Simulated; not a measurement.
Consider the formal exchange of groups at the In–C bond: `C[O][InH][CH2]F` + `C#N` → `C[O][InH][C]#N` + fluoromethane.

Gas-phase electronic energies from the program, PBE0-D4/def2-TZVP geometries. CCSD(T)/CBS is the MP2 limit (def2-TZVPP, def2-QZVPP) plus CCSD(T) − MP2 in def2-TZVPP, frozen cores. This one scheme is used for every species. Functionals use def2-TZVPP. B3LYP here is the variant with VWN-RPA as its local correlation; programs differ in this. HSE06 is defined as in plane-wave codes. def2 core potentials past Kr. For In outer-core shells are correlated without core-valence functions, which leaves a few kJ/mol of doubt a bond. Each species was taken in one conformer, which may not be the lowest.

| level | ΔE (kJ/mol) | difference from CCSD(T)/CBS |
| --- | --- | --- |
| LDA (SPW92) | -68.6 | 17.8 |
| B3LYP-D4 | -80.3 | 6.1 |
| r2SCAN0-D4 | -86.8 | -0.4 |
| ωB97X-V | -86.6 | -0.2 |
| ωB97M-V | -85.0 | 1.4 |
| B2PLYP | -86.2 | 0.2 |
| BLYP | -75.3 | 11.1 |
| B3LYP | -81.7 | 4.7 |
| r2SCAN0 | -87.1 | -0.7 |
| HSE06 | -82.7 | 3.7 |
| LC-ωPBE | -87.4 | -1.0 |
| MP2/def2-SVP | -90.0 | -3.6 |
| HF/def2-TZVPP | -107.3 | -20.9 |
| MP2/def2-QZVPP | -89.8 | -3.4 |
| MP2/CBS(def2) | -88.4 | -2.0 |
| CCSD/CBS(def2) | -87.7 | -1.3 |
| CCSD(T)/CBS | -86.4 | 0 |

Largest T1 diagnostic among the species: 0.017.

In def2-TZVPP, CCSD(T) changes the Hartree–Fock value by +18.0 kJ/mol (the triples alone add +1.3 kJ/mol) and MP2 changes it by +16.0 kJ/mol. From BLYP to BHLYP (50 % exact exchange), in def2-TZVPP and without D4, ΔE moves by −15.9 kJ/mol.

CCSD(T)/CBS has its own doubt, a few kJ/mol and more with outer-core shells, so smaller differences from it don't rank the levels.

Wall-clock times of runs on species here (3 to 11 atoms): PBE0-D4/def2-TZVPP single point (4 runs), 0.3 to 2.3 s each on 2 to 4 threads; CCSD(T)/def2-SVP single point (4 runs), 0.25 to 7 s each on 2 to 4 threads; CCSD(T)/def2-QZVPP single point (2 runs), 3.6 to 16 s each on 2 threads; PBE0-D4/def2-TZVP vibrational analysis (4 runs), 3.6 s to 2.3 min each on 2 to 4 threads. They ran on Arm Neoverse V2 or Intel Xeon Platinum 8581C (where recorded). Some hosts were shared, and the program was a development build.
